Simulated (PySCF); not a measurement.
Job file and geometry (Å, from PBE0-D3(BJ)/def2-SVP) of an NMR shielding run on (Cl2In-mu-NHMe)2, GIAO PBE0/pcSseg-1 In:def2-TZVP NMR shielding, core potentials past Kr, else non-relativistic, gas phase (PySCF 2.14.0, density-fitted response routines); density fitting, a coarse starting grid and PySCF grid level 2 are the driver's defaults:

```
$ OMP_NUM_THREADS=1 python probes_run.py task.json out

{"job": {"kind": "nmr", "xc": "PBE0", "basis": {"default": "pcSseg-1", "In": "def2-TZVP"}}, "charge": 0, "multiplicity": 1}
In    -1.287782     0.387301    -0.988806
Cl    -1.774107     2.267334    -2.301216
Cl    -2.597244    -1.529461    -0.691472
N      0.788260    -0.229350    -1.352782
C      1.041119    -1.637584    -1.681852
In     1.465216     0.494436     0.610267
Cl     2.765709     2.415417     0.288545
Cl     2.008828    -1.330244     1.977273
N     -0.616492     1.088196     0.982027
C     -1.285925     0.533847     2.165028
H      1.187221     0.372588    -2.076475
H      0.578204    -1.918572    -2.641062
H      2.120230    -1.849806    -1.743071
H      0.615939    -2.285767    -0.903040
H     -0.673364     2.108810     0.997094
H     -1.231804    -0.563449     2.145240
H     -0.809963     0.877470     3.096946
H     -2.350384     0.815764     2.195088
```

Q: Write the output of this run.

A: 
```
coarse grid: 81816 points
cycle   1  E = -2408.4486574072  dE = -6.270e+01  |g| = 3.402e+00  |ddm| = 6.467e+01
cycle   2  E = -2374.0390859553  dE =  3.441e+01  |g| = 1.200e+01  |ddm| = 3.464e+01
cycle   3  E = -2410.9139093575  dE = -3.687e+01  |g| = 5.214e-01  |ddm| = 3.301e+01
cycle   4  E = -2410.9556803153  dE = -4.177e-02  |g| = 3.417e-01  |ddm| = 9.403e-01
cycle   5  E = -2410.9815137376  dE = -2.583e-02  |g| = 6.735e-02  |ddm| = 4.629e-01
cycle   6  E = -2410.9823902645  dE = -8.765e-04  |g| = 3.906e-02  |ddm| = 1.047e-01
cycle   7  E = -2410.9827112344  dE = -3.210e-04  |g| = 7.769e-03  |ddm| = 4.313e-02
cycle   8  E = -2410.9827217486  dE = -1.051e-05  |g| = 2.323e-03  |ddm| = 9.168e-03
cycle   9  E = -2410.9827228185  dE = -1.070e-06  |g| = 4.941e-04  |ddm| = 2.723e-03
final grid: 162448 points
cycle  10  E = -2410.9826790735  dE = -1.982e-07  |g| = 6.155e-04  |ddm| = 3.307e-03
cycle  11  E = -2410.9826790182  dE =  5.522e-08  |g| = 7.914e-04  |ddm| = 1.471e-03
cycle  12  E = -2410.9826791581  dE = -1.398e-07  |g| = 1.069e-04  |ddm| = 8.623e-04
cycle  13  E = -2410.9826791606  dE = -2.481e-09  |g| = 1.737e-05  |ddm| = 1.046e-04
cycle  14  E = -2410.9826791606  dE = -6.685e-11  |g| = 5.211e-06  |ddm| = 2.585e-05
converged SCF energy = -2410.9826791606

GIAO shielding tensors (ppm)
atom      isotropic    diamagn.    paramagn.     s11        s22        s33       span
  0 In         nan         nan         nan        nan        nan        nan        nan
  1 Cl     992.914    1149.445    -156.531    921.562    969.349   1087.832    166.270
  2 Cl    1032.615    1149.592    -116.976   1005.051   1019.801   1072.994     67.942
  3 N      201.766     325.278    -123.512    155.146    221.327    228.825     73.680
  4 C      150.329     243.339     -93.011    128.739    140.153    182.093     53.354
  5 In         nan         nan         nan        nan        nan        nan        nan
  6 Cl     993.192    1149.447    -156.255    922.471    969.770   1087.336    164.865
  7 Cl    1031.449    1149.548    -118.099   1001.774   1017.561   1075.012     73.239
  8 N      201.685     325.240    -123.554    155.214    221.141    228.700     73.486
  9 C      150.351     243.353     -93.002    128.884    140.227    181.942     53.058
 10 H       29.804      32.393      -2.590     24.937     26.099     38.375     13.438
 11 H       28.586      27.267       1.319     22.611     25.907     37.239     14.628
 12 H       28.572      27.281       1.291     22.584     25.953     37.180     14.596
 13 H       28.187      30.039      -1.852     25.188     25.732     33.642      8.454
 14 H       29.823      32.405      -2.582     24.972     26.112     38.384     13.413
 15 H       28.191      30.050      -1.859     25.170     25.784     33.620      8.449
 16 H       28.578      27.266       1.312     22.593     25.942     37.199     14.606
 17 H       28.585      27.278       1.307     22.609     25.939     37.206     14.597
```

Q: Turn these shieldings into chemical shifts. Chemical shifts δ = σref − σ; ³⁵Cl (σ = 943.27 ppm) vs HCl; ¹⁵N (σ = 265.67 ppm) vs NH3; TMS for ¹³C (σ = 184.41 ppm) and ¹H (σ = 31.27 ppm), all at this level.

A: Averaging equivalent atoms: Cl 1/2/6/7: -69; N 3/8: 63.9; C 4/9: 34.1; H 11/12/13/15/16/17: 2.82; H 10/14: 1.45 ppm. No reference was computed at this level for In. Experimental scales use liquid or dissolved standards, which lie at an offset from isolated NH3 (liquid NH3: subtract about 20 ppm).

In is described by an effective core potential, so it has no shielding of its own here; spin–orbit effects on the atoms bonded to it, which can be large, are absent, and the values of these neighbours are rough. The averaged Cl atoms aren't alike in the static structure (σ from 993 to 1033 ppm); the average presumes fast exchange among these sites.

Size and cost of the density-fitted run: 304 basis functions, 2 min wall time on 1 thread of an Arm Neoverse V2, shared host; peak memory 1.7 GiB.
